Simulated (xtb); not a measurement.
The xtb input:
```
$ xtb mol.xyz --gfn 2 --opt vtight --json

# file mol.xyz
3

S      0.00037940     0.01234306     0.47695009
O     -0.04596936     1.29055649    -0.22028152
O     -0.00555252    -1.27526086    -0.25405828
```

Q: What HOMO-LUMO gap does GFN2-xTB in xtb 6.7.1 give?

A: 3.51 eV

Q: What dipole moment does GFN2-xTB give?

A: 3.22 D

Q: Give the total energy at the end of the optimisation at the level GFN2-xTB.

A: -11.3675 Eh
